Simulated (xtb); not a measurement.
Someone meant to run GFN2-xTB with ALPB(water) in xtb on F5Ta, triplet, at a GFN2-xTB geometry (such geometries of metal compounds can be far from the true shape) (the multiplicity is a formal guess: d⁰ TaF5 has a closed-shell singlet ground state, and this excited triplet has one F only loosely bound).

Input for xtb:
```
$ xtb mol.xyz --gfn 2 --chrg 1 --uhf 2 --alpb water --json

# file mol.xyz
6

Ta     0.14928077     0.14534800    -0.05802222
F      1.29439742    -0.62143800     1.14292204
F     -1.06086421     0.84881883    -1.23369136
F     -0.48460091     1.24980668     1.25342167
F      0.71813412    -1.02242585    -1.34419099
F     -1.67789932    -1.63369544     0.65216329
```

Output, abridged:

```
   ID    Z sym.   atoms
    1   73 Ta     1
    2    9 F      2-6

           -------------------------------------------------
          |                Calculation Setup                |
           -------------------------------------------------

molecular fragmentation (1/2 indicates fragments):
111112
# atoms in fragment 1/2:     5     1
 fragment masses (1/2) :      256.94       19.00
CMA distance (Bohr)    :   4.976
constraining FC (au)   :  0.0500

           -------------------------------------------------
          |                 G F N 2 - x T B                 |
           -------------------------------------------------

      * Solvation model:               ALPB
        Solvent                        water
        Parameter file                 internal GFN2-xTB/ALPB
        Dielectric constant                8.0200E+01
        Reference state                gsolv [1 M gas/solution]
        Free energy shift                  1.0808E-03 Eh       6.7819E-01 kcal/mol
        Temperature                        2.9815E+02 K
        Density                            1.0000E+00 kg/L
        Solvent mass                       1.8000E+01 g/mol
        Interaction kernel             P16
        Born radius scaling (c1)           1.4744E+00
        Born radii integrator          GBOBC
        Born offset                        0.0000E+00 a0       0.0000E+00 AA
        H-bond correction              true
        Ion screening                  false
        Surface tension                    1.0000E-05 Eh       1.5569E+01 dyn/cm
        Grid points                               230 per atom

          ...................................................
          :                      SETUP                      :
          :.................................................:
          :  # basis functions                  30          :
          :  # atomic orbitals                  29          :
          :  # shells                           13          :
          :  # electrons                        39          :
          :  max. iterations                   250          :
          :  Hamiltonian                  GFN2-xTB          :
          :  restarted?                      false          :
          :  GBSA solvation                   true          :
          :  PC potential                    false          :
          :  electronic temp.          300.0000000     K    :
          :  accuracy                    1.0000000          :
[...]
         :: total energy             -25.322915889059 Eh    ::
[...]
        29                          0.4784430              13.0191
      -------------------------------------------------------------
                  HL-Gap            0.0888016 Eh            2.4164 eV
             Fermi-level           -0.5960813 Eh          -16.2202 eV

     #   Z          covCN         q      C6AA      α(0)
     1  73 Ta       2.918     1.908   212.674    31.808
     2   9 F        0.660    -0.233    11.601     4.020
     3   9 F        0.660    -0.233    11.601     4.020
     4   9 F        0.660    -0.233    11.600     4.020
     5   9 F        0.660    -0.233    11.601     4.020
     6   9 F        0.280     0.023     9.469     3.593

 Mol. C6AA /au·bohr⁶  :        926.236616
 Mol. C8AA /au·bohr⁸  :      66651.997018
 Mol. α(0) /au        :         51.481545

Wiberg/Mayer (AO) data.
largest (>0.10) Wiberg bond orders for each atom

 ---------------------------------------------------------------------------
     #   Z sym  total        # sym  WBO       # sym  WBO       # sym  WBO
 ---------------------------------------------------------------------------
     1  73 Ta   4.554 --     4 F    0.985     5 F    0.985     3 F    0.985
                             2 F    0.985     6 F    0.616
     2   9 F    1.193 --     1 Ta   0.985
     3   9 F    1.193 --     1 Ta   0.985
     4   9 F    1.193 --     1 Ta   0.985
     5   9 F    1.193 --     1 Ta   0.985
     6   9 F    0.759 --     1 Ta   0.616
 ---------------------------------------------------------------------------

Topologies differ in total number of bonds
Writing topology from bond orders to xtbtopo.mol

molecular dipole:
                 x           y           z       tot (Debye)
 q only:        0.259       0.253      -0.101
   full:        0.777       0.757      -0.302       2.863
molecular quadrupole (traceless):
                xx          xy          yy          xz          yz          zz
 q only:        1.344       4.356       1.111      -1.739      -1.693      -2.455
  q+dip:        1.562       5.065       1.292      -2.022      -1.968      -2.854
   full:        1.669       5.411       1.380      -2.160      -2.103      -3.049

           -------------------------------------------------
          | TOTAL ENERGY              -25.322915889059 Eh   |
          | GRADIENT NORM               0.046797562396 Eh/α |
          | HOMO-LUMO GAP               2.416414971019 eV   |
           -------------------------------------------------

normal termination of xtb
```

Question: What went wrong, and how is it mended?

Answer: The charge was typed as 1. The run ends without an error, but with the wrong result: -25.32292 Eh against -25.80480 Eh for the correct input (302.4 kcal/mol). Signs: 39 electrons, an odd count that cannot form a triplet (xtb filled the orbitals as a doublet despite --uhf 2); gap 2.42 eV in place of 2.49 eV; gradient norm 0.047 Eh/bohr in place of 0.006 Eh/bohr. Mend: --chrg 0.
```diff
-$ xtb mol.xyz --gfn 2 --chrg 1 --uhf 2 --alpb water --json
+$ xtb mol.xyz --gfn 2 --chrg 0 --uhf 2 --alpb water --json
```
